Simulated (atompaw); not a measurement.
Scattering properties, PAW (atompaw) potential for Ti (Z = 22)

- Element: titanium
- Generator: atompaw 4.2.0.5
- Type: PAW
- Functional: PBEsol
- Relativity: scalar-relativistic
- Frozen core: [Ar]
- Valence charge: 4
- Reference configuration: 3d2 4s2 4p0
- Partial waves: 4s (bound); 4s channel at 3.6 Ry; 4p (bound, empty); 4p channel at 2.25 Ry; 3d (bound); 3d channel at 0.7 Ry
- Local potential: bessel scheme, radius 2.15 bohr
- Core correction: smooth core density matched at 2.95 bohr
- Augmentation charge: sinc compensation charge, radius 2.35 bohr; PAW radius 3.00 bohr; waves and projectors: bloechl

The phase is arctan(r·u′/u) with u = r·R(r), unwrapped; energies in Ry, scanned from -2 to 5 Ry. A pole is an energy at which the radial function vanishes at the test radius. The pseudo phase is shifted by a multiple of π to meet the all-electron one at the reference energy, and phase errors are pseudo minus all-electron; the curves can meet again beyond the range given. Levels narrower than the energy grid can be missing from the lists of poles.

```csv
channel,radius (bohr),reference energy (Ry),"poles, all-electron","poles, pseudo",unbroken range about the reference energy with phases within 0.05 rad,phase error 1 Ry above the reference energy (rad)
s,3.02,-0.33,1.20,1.18,below 4.8,-0.002
p,3.02,-0.11,1.96,1.96,below 3.6,-0.003
d,3.02,-0.31,"-0.16, 3.24","-0.16, 3.50",below 4.0,+0.000
```

Phases in the s channel:

```json
{"E (Ry)": "-2.00", "all-electron": "1.278", "pseudo": "1.277"}
{"E (Ry)": "-1.52", "all-electron": "1.206", "pseudo": "1.205"}
{"E (Ry)": "-1.04", "all-electron": "1.052", "pseudo": "1.050"}
{"E (Ry)": "-0.56", "all-electron": "0.541", "pseudo": "0.540"}
{"E (Ry)": "-0.08", "all-electron": "-0.847", "pseudo": "-0.848"}
{"E (Ry)": "0.40", "all-electron": "-1.350", "pseudo": "-1.352"}
{"E (Ry)": "0.88", "all-electron": "-1.510", "pseudo": "-1.512"}
{"E (Ry)": "1.36", "all-electron": "-1.597", "pseudo": "-1.599"}
{"E (Ry)": "1.84", "all-electron": "-1.663", "pseudo": "-1.665"}
{"E (Ry)": "2.32", "all-electron": "-1.731", "pseudo": "-1.733"}
{"E (Ry)": "2.80", "all-electron": "-1.825", "pseudo": "-1.828"}
{"E (Ry)": "3.28", "all-electron": "-2.012", "pseudo": "-2.013"}
{"E (Ry)": "3.76", "all-electron": "-2.628", "pseudo": "-2.630"}
{"E (Ry)": "4.24", "all-electron": "-3.945", "pseudo": "-3.976"}
{"E (Ry)": "4.72", "all-electron": "-4.376", "pseudo": "-4.419"}
```

Run time: the atompaw run behind this needed 20 s on one thread (processor not recorded).
